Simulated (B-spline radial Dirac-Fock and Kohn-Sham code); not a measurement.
**Bh²⁺: N5-O23O23 lines in intermediate coupling**

System: the Bh²⁺ ion in the configuration [Rn] 5f14 6d4 7s1 (predicted ground configuration).

Input file task.json (cfg lists n, l and occupation; rrms is the nuclear radius in fm):

```json
{"items": [{
  "Z": 107,
  "q": 2,
  "cfg": [[1, 0, 2], [2, 0, 2], [2, 1, 6], [3, 0, 2], [3, 1, 6], [3, 2, 10], [4, 0, 2], [4, 1, 6], [4, 2, 10], [4, 3, 14], [5, 0, 2], [5, 1, 6], [5, 2, 10], [5, 3, 14], [6, 0, 2], [6, 1, 6], [6, 2, 4], [7, 0, 1]],
  "A": 270,
  "rrms": 5.9733,
  "do": ["binding", "quiet", "double"]
}]}
```

Command: `python xray_run.py task.json out`

Model: multi-electron Dirac-Fock with separately optimised hole states, Breit and Lamb-shift corrections added in first order. Program: a radial finite-basis atomic code. The two-hole levels come from diagonalising the Coulomb interaction among the jj configurations; intensities are independent-particle Coulomb rates. Kinetic energies are from the vacuum level. The model has no electron correlation. Open outer shells are spectators and are not coupled to the holes.

```tsv
kinetic energy (eV)	J	leading jj holes (weight)	leading LS term (weight)
177.7	0	O2O2 (1.00)	³P0 (0.65)
332.1	2	O2O3 (1.00)	¹D2 (0.68)
335.5	1	O2O3 (1.00)	³P1 (1.00)
480.0	0	O3O3 (1.00)	¹S0 (0.65)
487.0	2	O3O3 (1.00)	³P2 (0.68)
```

The intensity is shared as follows: 332.1 eV 66.8 %, 487.0 eV 17.4 %, 177.7 eV 10.0 %, 335.5 eV 3.3 %, 480.0 eV 2.4 %.

The strongest line, by its leading LS label ¹D2, lies at 332.1 eV. The mean weight of the leading component is 1.00 in jj and 0.73 in LS coupling, so jj labels describe these levels better.

Run: 84 s of CPU time on 1 thread of Intel(R) Xeon(R) Platinum 8375C CPU @ 2.90GHz (shared host), peak memory 0.70 GiB.

Values without a named source are computed, but for edge energies of neutral atoms, which are taken from tables.
